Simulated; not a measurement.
Li2+, configuration 1s1.

All-electron calculation, Dirac Kohn-Sham, BLYP, spin-unpolarised, spherical densities, finite nucleus; Fermi nuclear charge, rms radius 2.444 fm. Program: a radial shooting solver on a logarithmic mesh with Libxc functionals.

Energy parts (eV):
part                    energy
total                 -118.499
kinetic                118.093
electron-nucleus      -240.472
Hartree                 24.868
exchange-correlation   -20.988

Orbitals (lengths in bohr, moments of r in powers of bohr; r(max) is where P^2 peaks; r(90%) holds 90 % of the orbital's charge):
orbital  occ.  eigenvalue (eV)  r(90%)   <r^2>  r(max)  small-component weight
1s1/2       1         -99.2919   0.921  0.3574  0.3356                1.16e-04

The highest occupied level is 1s1/2 at -99.292 eV. Summed over all electrons, <r^2> = 0.3574 bohr^2, which gives a Langevin (diamagnetic) susceptibility term of -0.283 x 10^-6 cm^3/mol. The density falls to 0.001 e/bohr^3 at r = 1.56 bohr.

The run behind this took 0.03 s on one thread (processor not recorded).
